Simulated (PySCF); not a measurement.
Spectrum to structure. Level of theory: TDDFT PBE0/def2-SVPD, vertical, gas phase, core orbitals frozen in the response in PySCF 2.14.0, density-fitted response routines. Geometries: GFN2-xTB, one conformer each.

| state | ν̃ (cm⁻¹) | f | main configurations (H = HOMO, L = LUMO) |
| --- | --- | --- | --- |
| S1 | 47020 | 0.574 | H→L (96%) |
| S2 | 50130 | 0.0002 | H→L+1 (85%), H→L+2 (12%) |
| S3 | 53400 | 0.0008 | H→L+2 (78%), H→L+1 (13%) |
| S4 | 55710 | 0.026 | H-1→L (83%), H→L+4 (14%) |
| S5 | 57860 | 0.021 | H→L+3 (96%) |
| S6 | 63650 | 0.0013 | H-2→L (57%), H→L+6 (37%) |

Problem. Which candidate is it? All have the formula C5H5F3.
A. `CC1(C(F)(F)F)C=C1`
B. `C=C(C)C(F)=C(F)F`
C. `FC(F)(F)[C@]12C[C@H]1C2`

Solution. B. Its S1, at 5.83 eV, is the lowest among the candidates; the nearest of the others has S1 at 6.35 eV. S1 is HOMO→LUMO (96%). Löwdin shares by element: HOMO carbon 75% or more (atoms not listed hold the other 25%); LUMO carbon 76% or more (atoms not listed hold the other 24%). At the same level the other candidates give, for their lowest levels:
- `FC(F)(F)[C@]12C[C@H]1C2`: 7.61 eV (f 0.013); 7.94 eV (f 0.089); 8.04 eV (f 0.002); 8.30 eV (f 0.099); 8.47 eV (f 0.026); T1 6.60 eV; HOMO -7.97, LUMO 0.81 eV
- `CC1(C(F)(F)F)C=C1`: 6.35 eV (f 0.002); 6.64 eV (f 0.063); 7.60 eV (f 0.000); 7.87 eV (f 0.046); 8.33 eV (f 0.001); T1 4.20 eV; HOMO -8.14, LUMO -0.67 eV

The values belong to the conformer `[CH2:1]=[C:2]([CH3:3])[C:4]([F:5])=[C:6]([F:7])[F:8]`: C1–C2–C4–F5 0°.
Triplets come from the Tamm–Dancoff approximation.

Without π bonds the low states are Rydberg-like; a valence basis with one diffuse set may place them up to an eV too high.

Time and hardware: 3 timed runs behind this (TDDFT PBE0/def2-SVPD; inputs of 13 atoms) took 15 to 51 s of wall time each, on one thread of various AMD EPYC and Arm Neoverse processors. The hosts were shared with other jobs, which can slow a run.
